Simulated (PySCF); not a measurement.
## Static response to an electric field

AsH2(CF3), CH2AsF3.
Geometry (PBE0-D3(BJ)/def2-SVP, Å), atoms numbered from 1 in this order:
```
atom  x, y, z in Å
As1    0.4866    0.8643    0.9394
H2     1.7304    0.8489    0.0615
H3    -0.1884    1.9229    0.0782
C4    -0.3522   -0.6302   -0.0980
F5    -0.3074   -0.4702   -1.4199
F6    -1.6352   -0.7577    0.2493
F7     0.2663   -1.7780    0.1895
```

Level: CAM-B3LYP/def2-SVPD (PySCF), static field, nuclei fixed, core orbitals frozen in the response. The polarisability tensor in these axes (au):

```
x   46.38  2.70  1.41
y    2.70 49.70  2.54
z    1.41  2.54 45.80
```

Question: What are the eigenvalues, a third of the trace, and Δα (Δα² = ½Σ(αi − αj)² over the three pairs)?

Answer: Principal values 44.54, 44.87 and 52.47 au; mean 47.29 au = 7.01 Å³ = 7.80 × 10⁻⁴⁰ C²·m²/J; Δα = 7.77 au (16 % of the mean).

Question: What is the dipole moment, and where does it point?

Answer: (0.94, 1.69, 0.55) D, 2.01 D in size, pointing from the negative to the positive side. Measured along this direction, the outermost atoms are F6 and F7 at the negative end and H3 and H2 at the positive end.

Question: What are the principal values of the traceless quadrupole moment, Θ = ½Σq(3rr − r²1), about the centre of nuclear charge?

Answer: -2.54, 1.03, 1.50 D·Å. The values depend on the origin, since the dipole doesn't vanish. The electronic extent ⟨r²⟩ about the same centre is 610 bohr², a root-mean-square distance of 1.59 Å for the 68 electrons.

Question: Find the Langevin capture rate constant for NO+ (29.998 u) meeting this molecule (145.932 u), k = 2.342 × 10⁻⁹ cm³/s × √(α in Å³ / reduced mass in u).

Answer: The reduced mass is 24.88 u, so k = 1.24 × 10⁻⁹ cm³/s. The formula leaves out the permanent dipole, which adds to the capture rate.

Question: Rayleigh depolarisation ratio (linearly polarised light, static tensor)?

Answer: ρ = 3Δα²/(45ᾱ² + 4Δα²) = 181.2/(100642 + 241.6) = 0.0018.

Question: In a dilute gas of rigid molecules at 298 K, how does the orientational term μ²/3kT compare with the electronic polarisability?

Answer: In Gaussian units μ²/3kT = 32.69 Å³ against 7.01 Å³, a ratio of 4.67; the Debye molar polarisation (4π/3)N_A(α + μ²/3kT) is 100.1 cm³/mol, leaving out the vibrational part.

Isolated species at its PBE0-D3(BJ)/def2-SVP geometry, gas phase. The calculation is non-relativistic, for arsenic too.

Cost: the TDDFT CAM-B3LYP/def2-SVPD run behind this (7 atoms in its input) needed 11 s (wall time) on one thread (processor not recorded).
